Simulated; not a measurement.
Results of a calculation; reference values are marked as such.
These are the eigenvalues of the occupied orbitals of an atom or ion with whole-number occupations (eV). Level of theory: scalar-relativistic Kohn-Sham, SCAN, spin-polarised, spherical densities, finite nucleus; meta-GGA in the generalised Kohn-Sham scheme; Fermi nuclear charge, rms radius of each element as measured or else 0.836 A^(1/3) + 0.57 fm (a radial shooting solver on a logarithmic mesh with Libxc functionals).

1s down: -114153.9
1s up: -114153.9
2s up: -22206.42
2s down: -22206.13
2p up: -18711.31
2p down: -18711.05
3s up: -6422.381
3s down: -6418.617
3p up: -5443.675
3p down: -5439.382
3d up: -4579.392
3d down: -4575.686
4s up: -2401.854
4s down: -2394.555
4p up: -2071.839
4p down: -2064.973
4d up: -1736.573
4d down: -1729.661
4f up: -1389.718
4f down: -1381.833

Which element is it, and in what charge state? The configuration may be excited. Open shells, if any, are filled with parallel spins first.

Answer. Z = 91, protactinium, charge +34: Pa34+ in [Kr] 4d10 4f11. The list shows which subshells hold electrons but not how many an open one holds; the 1s level, -4195.1 hartree, gives Z - s = 91.6 by -(Z - s)^2/2, which with screening and relativity narrows Z to a few neighbours, and the depths of the outer levels then fix element, charge and occupations together.

Time and hardware: the calculation behind this needed 0.17 s of wall time on one thread (processor not recorded).
